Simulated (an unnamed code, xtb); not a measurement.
## CH4ClSi2: which of two structures lies lower

Structure X is a doublet given by its coordinates and structure Y is a doublet given by its coordinates. Both are isolated molecules in the gas phase, relaxed with PBE0-D3(BJ)/def2-SVP.

X (Å):

| atom | x (Å) | y (Å) | z (Å) |
| --- | --- | --- | --- |
| C | 0.1187 | -0.0140 | 1.5662 |
| Cl | -3.2910 | 0.9849 | 0.7678 |
| Si | -0.7191 | -0.9038 | 0.1456 |
| Si | -2.8660 | -0.5511 | -0.6556 |
| H | -0.5700 | 0.7348 | 1.9836 |
| H | 1.0366 | 0.4899 | 1.2232 |
| H | 0.4016 | -0.7259 | 2.3583 |
| H | 0.1801 | -1.9351 | -0.4696 |

Close contacts (Å): C1–Si3 1.87, Cl2–Si4 2.14, Si3–Si4 2.32, C1–H5 1.10, C1–H6 1.10, C1–H7 1.10, Si3–H8 1.50.

Y (Å):

```yaml
atoms:
  - { symbol: C, position_ang: [0.0568, -1.4475, -0.4685] }
  - { symbol: Cl, position_ang: [-0.6555, 1.3378, -1.7574] }
  - { symbol: Si, position_ang: [-0.5221, 0.2631, 0.0138] }
  - { symbol: Si, position_ang: [-0.9901, 1.0329, 2.1020] }
  - { symbol: H, position_ang: [0.1525, -2.0837, 0.4239] }
  - { symbol: H, position_ang: [1.0314, -1.3917, -0.9797] }
  - { symbol: H, position_ang: [-1.3287, 2.3731, 1.4404] }
  - { symbol: H, position_ang: [-0.6577, -1.9101, -1.1683] }
```

Close contacts (Å): C1–Si3 1.87, Cl2–Si3 2.08, Si3–Si4 2.27, C1–H5 1.10, C1–H6 1.10, C1–H8 1.10, Si4–H7 1.53.

Energies in hartree; the thermal terms are from PBE0-D3(BJ)/def2-SVP harmonic frequencies (ideal gas, rigid rotor, one conformer each, 298.15 K, 1 atm) and include the zero-point energy:

|  | X | Y |
| --- | --- | --- |
| E, CCSD(T)/def2-SVP | −1077.693843 | −1077.692572 |
| E, MP2/def2-SVP | −1077.621054 | −1077.620644 |
| E, MP2/def2-TZVPP | −1078.160042 | −1078.160750 |
| zero-point energy | 0.046404 | 0.045803 |
| H(298 K) − E | 0.054269 | 0.053752 |
| G(298 K) − E | 0.013817 | 0.013183 |

Correct the CCSD(T) difference for the basis set by the MP2 change, then work out ΔE, ΔE₀, ΔH and ΔG for X → Y in kJ/mol (1 Eh = 2625.50 kJ/mol) and the equilibrium ratio [Y]/[X].

1. Differences Y − X: CCSD(T) +0.001271, MP2 in the small set +0.000410, MP2 in the large set −0.000708 Eh.
2. ΔE = +0.001271 + (−0.000708 − (+0.000410)) = +0.000153 Eh = +0.40 kJ/mol.
3. ΔE₀ = ΔE + ΔZPE = +0.000153 + (−0.000601) Eh = −1.18 kJ/mol.
4. ΔH = ΔE + (−0.000517) Eh = −0.96 kJ/mol.
5. ΔG = ΔE + (−0.000634) Eh = −1.26 kJ/mol, so ΔS = (ΔH − ΔG)/T = +1.0 J/(mol K).
6. kT = 0.9442 mEh, so K = [Y]/[X] = exp(−ΔG/kT) = exp(+0.51) ≈ 1.7.

The two are too close for this level to say which is favoured. An error of 4 kJ/mol in ΔG would change K by a factor of 5. Mirror images and further conformers aren't counted.

Other levels gave ΔE = +3.8 (PBE0-D3(BJ)/def2-SVP); +9.0 (HF/def2-SVP); +1.1 (MP2/def2-SVP); +3.3 (CCSD(T)/def2-SVP) kJ/mol. Open shells are spin-unrestricted. The correlated steps freeze 16 core orbitals. Programs: unnamed code.

The unnamed code was a development build.
